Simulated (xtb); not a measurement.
The aim was a calculation of BaCl₂, charge +1, doublet, at a GFN2-xTB geometry (such geometries of metal compounds can be far from the true shape) (a state made from the parent by changing its charge; the spin is typed, not shown lowest) with GFN2-xTB (xtb 6.7.1).

xtb was given this input:
```
$ xtb mol.xyz --gfn 2 --chrg 1 --uhf 1 --json

# file mol.xyz
3
Ba    0.44228430    0.52411127    0.57675849
Cl    0.23375230   -0.64466575   -1.88645350
Cl   -1.69068882   -1.08181843   -0.01345681
```

Output, abridged:

```
########################################################################
[ERROR] Program stopped due to fatal error
-2- reading geometry input 'mol.xyz' failed
-1- Error: Atom number missmatch in xyz file
 --> mol.xyz:1:1
  |
1 | 3
  | ^ found 2 atoms in input
  |
########################################################################
```

Problem. Find the mistake and give the fix.

Solution. The XYZ file lacks its comment line. The program stops before any SCF cycle: `-1- Error: Atom number missmatch in xyz file`. Mend: add the second line.
```diff
 3
+
```
The mended run converges to -9.15454 Eh.
